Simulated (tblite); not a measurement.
Species: C8H15Al.
Atom-mapped SMILES: `[CH2:1]1[CH2:2][CH2:3][CH:4]([AlH:5][CH:6]2[CH2:7][CH2:8]2)[CH2:9]1` (hydrogens: H10, H11 on C1; H12, H13 on C2; H14, H15 on C3; H16 on C4; H17 on Al5; H18 on C6; H19, H20 on C7; H21, H22 on C8; H23, H24 on C9)

Computed with GFN2-xTB (tblite), gas phase: L-BFGS steps from a force-field or distance-geometry start until the largest atomic force falls under 0.01 eV/Å.

Step 20: E = -701.8470 eV
```
atom  x, y, z in Å  |  force x, y, z in eV/Å
C1     -2.9325   -0.5894    0.1741   -0.004   0.001  -0.009
C2     -2.8181    0.4446   -0.9400   -0.018   0.029   0.002
C3     -1.4586    1.0679   -0.6543    0.018  -0.012  -0.018
C4     -0.5586   -0.1591   -0.3715    0.040  -0.003   0.010
Al5     0.8894    0.2942    0.9429    0.049   0.042   0.015
C6      2.8467    0.1664    0.6427   -0.005  -0.008  -0.011
C7      3.3666   -0.7245   -0.4716   -0.019  -0.036   0.020
C8      3.3356    0.7436   -0.6787    0.016   0.009   0.016
C9     -1.5321   -1.2087    0.2548    0.019   0.014  -0.023
H10    -3.1624   -0.0767    1.1101   -0.019  -0.021  -0.008
H11    -3.7099   -1.3294   -0.0133    0.017  -0.024  -0.011
H12    -2.7984   -0.0487   -1.9144   -0.022  -0.004   0.014
H13    -3.6368    1.1620   -0.9308   -0.021   0.052   0.016
H14    -1.0755    1.6676   -1.4811   -0.008   0.014  -0.003
H15    -1.5305    1.7131    0.2308    0.006  -0.047  -0.018
H16    -0.2412   -0.5432   -1.3532   -0.001  -0.026   0.025
H17     0.3485    0.8504    2.2841    0.007  -0.037   0.011
H18     3.5668    0.2853    1.4579   -0.037   0.035  -0.028
H19     2.6595   -1.3227   -1.0305   -0.052  -0.043   0.001
H20     4.3234   -1.2079   -0.3349    0.011   0.000  -0.007
H21     4.2723    1.2796   -0.7000    0.027   0.053   0.008
H22     2.5952    1.1361   -1.3670    0.012   0.005  -0.001
H23    -1.4843   -2.1402   -0.3119   -0.017  -0.024   0.043
H24    -1.2768   -1.4407    1.2967    0.000   0.031  -0.043
```

Step 21: E = -701.8481 eV
```
atom  x, y, z in Å  |  force x, y, z in eV/Å
C1     -2.9335   -0.5903    0.1738   -0.027   0.017  -0.016
C2     -2.8189    0.4459   -0.9395   -0.036   0.017   0.011
C3     -1.4577    1.0673   -0.6565   -0.003  -0.003  -0.014
C4     -0.5587   -0.1592   -0.3724    0.074  -0.008   0.022
Al5     0.8926    0.2944    0.9441    0.018   0.022  -0.034
C6      2.8502    0.1688    0.6435   -0.018  -0.015   0.011
C7      3.3665   -0.7246   -0.4706   -0.004  -0.030   0.031
C8      3.3377    0.7430   -0.6784    0.011   0.019   0.010
C9     -1.5326   -1.2077    0.2547    0.018   0.005  -0.010
H10    -3.1686   -0.0808    1.1111   -0.001  -0.025  -0.032
H11    -3.7102   -1.3313   -0.0170    0.035  -0.011  -0.011
H12    -2.8038   -0.0467   -1.9147   -0.016   0.002   0.023
H13    -3.6372    1.1644   -0.9267   -0.008   0.047   0.013
H14    -1.0761    1.6671   -1.4844   -0.007   0.005   0.005
H15    -1.5288    1.7128    0.2284    0.007  -0.040  -0.015
H16    -0.2403   -0.5442   -1.3538   -0.004  -0.028   0.032
H17     0.3493    0.8459    2.2837    0.002  -0.027   0.033
H18     3.5700    0.2896    1.4586   -0.031   0.025  -0.031
H19     2.6570   -1.3221   -1.0267   -0.059  -0.048  -0.007
H20     4.3233   -1.2083   -0.3371    0.013  -0.007  -0.001
H21     4.2736    1.2786   -0.7022    0.057   0.057   0.012
H22     2.5975    1.1370   -1.3644   -0.017   0.014  -0.029
H23    -1.4855   -2.1408   -0.3088   -0.010  -0.027   0.025
H24    -1.2777   -1.4391    1.2964    0.006   0.038  -0.028
```

Step 22: E = -701.8493 eV
```
atom  x, y, z in Å  |  force x, y, z in eV/Å
C1     -2.9349   -0.5911    0.1730   -0.035   0.026  -0.021
C2     -2.8203    0.4476   -0.9389   -0.042   0.005   0.017
C3     -1.4566    1.0665   -0.6592   -0.023   0.003  -0.007
C4     -0.5576   -0.1594   -0.3732    0.073  -0.011   0.021
Al5     0.8965    0.2951    0.9450   -0.022   0.003  -0.070
C6      2.8537    0.1711    0.6444   -0.026  -0.015   0.023
C7      3.3659   -0.7254   -0.4691    0.010  -0.012   0.024
C8      3.3402    0.7427   -0.6780    0.005   0.021  -0.006
C9     -1.5328   -1.2062    0.2543    0.010  -0.005   0.004
H10    -3.1757   -0.0858    1.1117    0.016  -0.023  -0.047
H11    -3.7099   -1.3338   -0.0215    0.048  -0.001  -0.013
H12    -2.8102   -0.0444   -1.9147   -0.012   0.011   0.028
H13    -3.6377    1.1680   -0.9219    0.010   0.036   0.008
H14    -1.0769    1.6668   -1.4879   -0.006  -0.007   0.011
H15    -1.5268    1.7115    0.2255    0.009  -0.025  -0.006
H16    -0.2390   -0.5458   -1.3540   -0.001  -0.030   0.030
H17     0.3502    0.8403    2.2840   -0.001  -0.018   0.051
H18     3.5730    0.2950    1.4589   -0.017   0.013  -0.023
H19     2.6532   -1.3223   -1.0225   -0.045  -0.037  -0.001
H20     4.3235   -1.2091   -0.3395    0.004  -0.013   0.006
H21     4.2761    1.2786   -0.7044    0.061   0.042   0.016
H22     2.5997    1.1381   -1.3621   -0.032   0.017  -0.045
H23    -1.4870   -2.1419   -0.3047    0.000  -0.023   0.004
H24    -1.2785   -1.4366    1.2957    0.013   0.042  -0.002
```

Step 23: E = -701.8504 eV
```
atom  x, y, z in Å  |  force x, y, z in eV/Å
C1     -2.9364   -0.5914    0.1719   -0.020   0.018  -0.022
C2     -2.8221    0.4493   -0.9381   -0.030   0.000   0.015
C3     -1.4558    1.0654   -0.6619   -0.028   0.002   0.003
C4     -0.5556   -0.1597   -0.3738    0.033  -0.011   0.008
Al5     0.8994    0.2958    0.9448   -0.051  -0.006  -0.072
C6      2.8562    0.1728    0.6453   -0.023  -0.007   0.014
C7      3.3653   -0.7263   -0.4674    0.015   0.012   0.004
C8      3.3425    0.7428   -0.6777    0.000   0.014  -0.020
C9     -1.5328   -1.2049    0.2539    0.001  -0.011   0.012
H10    -3.1819   -0.0904    1.1116    0.027  -0.013  -0.045
H11    -3.7088   -1.3360   -0.0256    0.048   0.001  -0.018
H12    -2.8163   -0.0425   -1.9141   -0.010   0.018   0.024
H13    -3.6378    1.1720   -0.9176    0.022   0.027   0.005
H14    -1.0778    1.6668   -1.4908   -0.005  -0.016   0.012
H15    -1.5248    1.7093    0.2231    0.009  -0.006   0.006
H16    -0.2373   -0.5478   -1.3536    0.005  -0.032   0.019
H17     0.3512    0.8350    2.2854    0.001  -0.015   0.050
H18     3.5749    0.3003    1.4589   -0.003   0.000  -0.010
H19     2.6491   -1.3230   -1.0188   -0.015  -0.013   0.015
H20     4.3238   -1.2100   -0.3417   -0.012  -0.015   0.013
H21     4.2791    1.2793   -0.7058    0.037   0.014   0.018
H22     2.6014    1.1393   -1.3610   -0.025   0.011  -0.043
H23    -1.4885   -2.1432   -0.3009    0.010  -0.013  -0.010
H24    -1.2787   -1.4333    1.2950    0.015   0.042   0.023
```

Problem. Estimate the geometry and energy of step 24. (The exact step hangs on the optimiser's Hessian estimate; all steps are aligned on step 23, rigid shifts and turns removed.)

Solution. E = -701.8511 eV, largest force 0.069 eV/Å
```
atom  x, y, z in Å  |  force x, y, z in eV/Å
C1     -2.9374   -0.5913    0.1709    0.006   0.001  -0.017
C2     -2.8237    0.4505   -0.9375   -0.009   0.003   0.008
C3     -1.4556    1.0646   -0.6636   -0.020  -0.003   0.010
C4     -0.5539   -0.1601   -0.3743   -0.019  -0.010  -0.009
Al5     0.9004    0.2961    0.9435   -0.054  -0.003  -0.043
C6      2.8571    0.1737    0.6458   -0.016   0.006  -0.006
C7      3.3650   -0.7268   -0.4663    0.010   0.027  -0.015
C8      3.3439    0.7431   -0.6779   -0.004   0.006  -0.025
C9     -1.5327   -1.2040    0.2537   -0.004  -0.012   0.014
H10    -3.1856   -0.0936    1.1108    0.028   0.000  -0.028
H11    -3.7072   -1.3375   -0.0286    0.036  -0.006  -0.023
H12    -2.8208   -0.0410   -1.9133   -0.010   0.020   0.012
H13    -3.6375    1.1753   -0.9146    0.022   0.022   0.004
H14    -1.0784    1.6667   -1.4923   -0.005  -0.021   0.010
H15    -1.5233    1.7073    0.2218    0.008   0.007   0.015
H16    -0.2356   -0.5498   -1.3530    0.008  -0.032   0.007
H17     0.3519    0.8313    2.2874    0.006  -0.019   0.034
H18     3.5756    0.3041    1.4587    0.003  -0.008  -0.002
H19     2.6462   -1.3237   -1.0163    0.011   0.008   0.028
H20     4.3238   -1.2110   -0.3429   -0.024  -0.014   0.017
H21     4.2816    1.2800   -0.7060    0.002  -0.011   0.017
H22     2.6021    1.1402   -1.3614   -0.005   0.003  -0.030
H23    -1.4895   -2.1443   -0.2985    0.017  -0.002  -0.012
H24    -1.2783   -1.4301    1.2949    0.012   0.038   0.034
```

The energy changes by -0.0007 eV. The first-order estimate −F·Δx gives -0.0010 eV and the mean of the old and new forces, exact on a quadratic surface, -0.0007 eV. The step makes an angle of 67° with the force vector and moves no atom by more than 0.005 Å.

What follows is the cost of the whole relaxation. On an Arm Neoverse N1 with one thread, shared host, this took 2.2 s wall.
